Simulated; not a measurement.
All-electron atom: Hs III in [Rn] 5f14 6d5 7s1 (the NIST ground configuration). Calculated with a radial shooting solver on a logarithmic mesh with Libxc functionals: Dirac Kohn-Sham, exchange-only B88, spin-unpolarised, spherical densities, finite nucleus; open shells fill j = l - 1/2 first; Fermi nuclear charge, rms radius 5.97 fm (estimated from 0.836 A^(1/3) + 0.57 fm).

Unscreened Slater integrals over Kohn-Sham orbitals (hartree). Large and small components are both included.

\begin{tabular}{lr}
integral & value \\ \hline
F0(6d5/2,6d5/2) & 0.45786 \\
F2(6d5/2,6d5/2) & 0.24262 \\
F4(6d5/2,6d5/2) & 0.16152 \\
F0(6d5/2,7s1/2) & 0.39168 \\
G2(6d5/2,7s1/2) & 0.15198 \\
F0(6d5/2,6d3/2) & 0.47218 \\
F2(6d5/2,6d3/2) & 0.24955 \\
G2(6d5/2,6d3/2) & 0.24843 \\
G4(6d5/2,6d3/2) & 0.16561 \\
F0(6d5/2,5f7/2) & 0.57637 \\
F2(6d5/2,5f7/2) & 0.16505 \\
F4(6d5/2,5f7/2) & 0.081145 \\
G1(6d5/2,5f7/2) & 0.060686 \\
G3(6d5/2,5f7/2) & 0.052343 \\
G5(6d5/2,5f7/2) & 0.041528 \\
F0(7s1/2,7s1/2) & 0.35538 \\
F0(7s1/2,6d3/2) & 0.39919 \\
G2(7s1/2,6d3/2) & 0.13778 \\
F0(7s1/2,5f7/2) & 0.45097 \\
G3(7s1/2,5f7/2) & 0.021265 \\
F0(6d3/2,6d3/2) & 0.48822 \\
F2(6d3/2,6d3/2) & 0.25905 \\
F0(6d3/2,5f7/2) & 0.60985 \\
F2(6d3/2,5f7/2) & 0.18690 \\
G3(6d3/2,5f7/2) & 0.064250 \\
G5(6d3/2,5f7/2) & 0.050492 \\
F0(5f7/2,5f7/2) & 1.1108 \\
F2(5f7/2,5f7/2) & 0.56178 \\
F4(5f7/2,5f7/2) & 0.37233 \\
F6(5f7/2,5f7/2) & 0.27576 \\
\end{tabular}

Time and hardware: the run behind this took 0.26 s of wall time on one thread (processor not recorded).
